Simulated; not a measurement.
Ionisation ladder of mendelevium, from Md XLV to Md LXVI. Each ion is in the ground configuration listed by NIST, and IE = E(next ion) - E(this ion). Calculated with a radial shooting solver on a logarithmic mesh with Libxc functionals: Dirac Kohn-Sham, BLYP, spin-unpolarised, spherical densities, finite nucleus; open shells fill j = l - 1/2 first; Fermi nuclear charge, rms radius 5.89 fm (estimated from 0.836 A^(1/3) + 0.57 fm).

| species | configuration | E (hartree) | IE, Delta-SCF (eV) | -e(HOMO) (eV) | HOMO | <r> HOMO (bohr) | IE, NIST (eV) | kind | error (eV) |
|---|---|---|---|---|---|---|---|---|---|
| Md XLV | [Kr] 4d10 4f11 | -34690.6810 | 2224.5 | 2185.1 | 4f7/2 | 0.281 | 2110 | theory | +114.5 |
| Md XLVI | [Kr] 4d10 4f10 | -34608.9312 | 2304.1 | 2264.1 | 4f7/2 | 0.278 | 2200 | theory | +104.1 |
| Md XLVII | [Kr] 4d10 4f9 | -34524.2571 | 2384.7 | 2344.2 | 4f7/2 | 0.276 | 2290 | theory | +94.7 |
| Md XLVIII | [Kr] 4d10 4f8 | -34436.6211 | 2466.3 | 2425.3 | 4f7/2 | 0.274 | 2390 | theory | +76.3 |
| Md XLIX | [Kr] 4d10 4f7 | -34345.9857 | 2548.9 | 2507.5 | 4f7/2 | 0.271 | 2480 | theory | +68.9 |
| Md L | [Kr] 4d10 4f6 | -34252.3138 | 2658.5 | 2616.0 | 4f5/2 | 0.265 | 2580 | theory | +78.5 |
| Md LI | [Kr] 4d10 4f5 | -34154.6147 | 2744.2 | 2701.2 | 4f5/2 | 0.263 | 2680 | theory | +64.2 |
| Md LII | [Kr] 4d10 4f4 | -34053.7673 | 2830.9 | 2787.4 | 4f5/2 | 0.261 | 2760 | theory | +70.9 |
| Md LIII | [Kr] 4d10 4f3 | -33949.7343 | 2918.6 | 2874.6 | 4f5/2 | 0.259 | 2860 | theory | +58.6 |
| Md LIV | [Kr] 4d10 4f2 | -33842.4789 | 3007.2 | 2962.7 | 4f5/2 | 0.257 | 2950 | theory | +57.2 |
| Md LV | [Kr] 4d10 4f1 | -33731.9646 | 3096.9 | 3051.9 | 4f5/2 | 0.255 | 3050 | theory | +46.9 |
| Md LVI | [Kr] 4d10 | -33618.1551 | 3515.9 | 3475.1 | 4d5/2 | 0.281 | 3513 | theory | +2.9 |
| Md LVII | [Kr] 4d9 | -33488.9466 | 3598.0 | 3556.9 | 4d5/2 | 0.280 | 3592 | theory | +6.0 |
| Md LVIII | [Kr] 4d8 | -33356.7230 | 3680.6 | 3639.2 | 4d5/2 | 0.278 | 3675 | theory | +5.6 |
| Md LIX | [Kr] 4d7 | -33221.4636 | 3763.8 | 3722.1 | 4d5/2 | 0.277 | 3762 | theory | +1.8 |
| Md LX | [Kr] 4d6 | -33083.1478 | 3847.5 | 3805.5 | 4d5/2 | 0.275 | 3845 | theory | +2.5 |
| Md LXI | [Kr] 4d5 | -32941.7554 | 3931.7 | 3889.5 | 4d5/2 | 0.274 | 3926 | theory | +5.7 |
| Md LXII | [Kr] 4d4 | -32797.2666 | 4114.9 | 4071.3 | 4d3/2 | 0.265 | 4109 | theory | +5.9 |
| Md LXIII | [Kr] 4d3 | -32646.0461 | 4202.6 | 4158.7 | 4d3/2 | 0.264 | 4194 | theory | +8.6 |
| Md LXIV | [Kr] 4d2 | -32491.6034 | 4290.8 | 4246.6 | 4d3/2 | 0.262 | 4286 | theory | +4.8 |
| Md LXV | [Kr] 4d1 | -32333.9190 | 4379.5 | 4335.1 | 4d3/2 | 0.261 | 4371 | theory | +8.5 |
| Md LXVI | [Kr] | -32172.9740 | 4726.4 | 4684.1 | 4p3/2 | 0.274 | 4720 | theory | +6.4 |

Reference values: NIST Atomic Spectra Database (exp. = measured, semi-emp. = semi-empirical, theory = theoretical value adopted there). The ionisation energy per charge of the ion left behind rises most, in proportion, at Md LVI ([Kr] 4d10), from 56.308 to 62.785 eV. Spin polarisation and multiplet splitting are left out, so open shells lie too high by an amount that depends on their filling.

Beside tabulated values, note that spin-unpolarised runs miss the spin-polarisation part of the exchange energy of open shells.

Run times: 23 timed runs behind this took 0.08 to 0.12 s of wall time each (median 0.1 s), on one thread (processor not recorded).
